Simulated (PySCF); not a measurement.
Heteroatom series: isoheterole (benzo[c]). Gas-phase values, no solvent. Strings in code marks are SMILES.

The four lowest singlet excitations (Tamm–Dancoff). All values below come from PySCF with PBE-D3(BJ)/def2-TZVP // PBE-D3(BJ)/def2-SVP. Excitations are Tamm–Dancoff values on a coarser integration grid. The basis has no diffuse functions, so Rydberg states are missing or too high.

```
state  energy (eV)  wavelength (nm)  oscillator strength
-----  -----------  ---------------  -------------------
S1            1.70              731                0.016
S2            3.51              353                0.001
S3            3.96              313                0.161
S4            4.23              293                0.021
```

Task: Which member gives these states?
A) `C=C1C=c2ccccc2=C1`
B) `[CH]1=c2ccccc2=[CH][AlH]1`
C) `c1ccc2cscc2c1`
D) `F[Si]1(F)C=c2ccccc2=C1`

Result: A, `C=C1C=c2ccccc2=C1`
